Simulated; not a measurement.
Charge is removed step by step from the 6s1/2 level of Mt, starting from [Rn] 5f14 6d7 7s2. All-electron calculation, Dirac Kohn-Sham, BLYP, spin-unpolarised, spherical densities, finite nucleus; open shells fill j = l - 1/2 first; Fermi nuclear charge, rms radius 6.02 fm (estimated from 0.836 A^(1/3) + 0.57 fm). Program: a radial shooting solver on a logarithmic mesh with Libxc functionals. At the starting occupation the eigenvalue is -110.40 eV. Estimate the energy to remove one whole electron from this level, the eigenvalue at the end, and how far E(n) bends from a straight line.

Answer. Delta-SCF 117.09 eV; final eigenvalue -124.12 eV; the deviation from the straight line is -1.718 eV at 0.5 electron removed, the largest on the grid computed. Slater's transition state (half an electron removed) gives 117.01 eV. Integrating minus the eigenvalue over the occupation (Janak's theorem) gives 117.09 eV. The mean slope of the eigenvalue, de/dn, is 13.7 eV per electron.

Timing: 5 timed runs behind this took 0.22 to 0.23 s of wall time each (median 0.22 s), on one thread (processor not recorded).
